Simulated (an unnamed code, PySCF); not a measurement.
CH₅Ge₂N. Atoms are numbered in the order given.

```xyz
9

C     -1.5804    -0.4897     0.0000
N     -1.5456     0.7875     0.0000
Ge     0.3339     1.2111     0.0000
Ge     0.2902    -1.2563     0.0000
H     -2.5477    -1.0297     0.0000
H      0.7257     2.0149    -1.2602
H      0.7257     2.0149     1.2602
H      0.7136    -2.0642    -1.2525
H      0.7136    -2.0642     1.2525
```
Charge 0, spin multiplicity 1.

The structure is a stationary point at B3LYP-D3(BJ)/def2-SVP. This is a generated structure with no PubChem entry under its InChIKey; it may be hypothetical.

Vertical ionisation energy (IE) and electron affinity (EA) in eV. Rows of orbital energies are one-electron estimates. Where ΔSCF, EOM or ADC give a negative EA the extra electron is unbound and the value depends on the basis.

```csv
level,IE,EA
"−ε(HOMO), −ε(LUMO), ωB97X/def2-TZVP (PySCF)",8.82,-1.38
"−ε(HOMO), −ε(LUMO), PBE/def2-TZVP (PySCF)",___,___
"ΔSCF, CAM-B3LYP/def2-SVPD (unnamed code), final states of multiplicity 2 and 2",8.54,-0.82
"ΔSCF, PBE/def2-SVPD (unnamed code), final states of multiplicity 2 and 2",8.41,-0.54
```

Question: Complete the blanks. (Estimate from the structure and the level; the computed values follow.)

Answer: 
- −ε(HOMO), −ε(LUMO), PBE/def2-TZVP (PySCF), IE: 5.37
- −ε(HOMO), −ε(LUMO), PBE/def2-TZVP (PySCF), EA: 1.98

Question: What vertical singlet–triplet gap does ΔSCF give with CAM-B3LYP/def2-SVPD (unnamed code) and with PBE/def2-SVPD (unnamed code)? (The exact figures need the calculation; the answer reports its results.)

Answer: 3.13 and 3.07 eV (triplet above singlet where positive).
